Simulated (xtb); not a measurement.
BaF, charge +1, singlet, from a rough starting geometry (GFN-xTB shapes and energies of metal compounds can be far from the true ones).

Input for xtb:
```
$ xtb mol.xyz --gfn 2 --chrg 1 --opt vtight --json

# file mol.xyz
2

Ba    -0.58861529    -0.60085587    -0.77471281
F      0.53433170     0.54571228     0.87263065
```

Task: What total energy at the end of the optimisation does GFN2-xTB in xtb 6.7.1 give?

Result: -9.487812 Ry

Task: Predict the HOMO-LUMO gap from GFN2-xTB.

Result: 1.03 eV
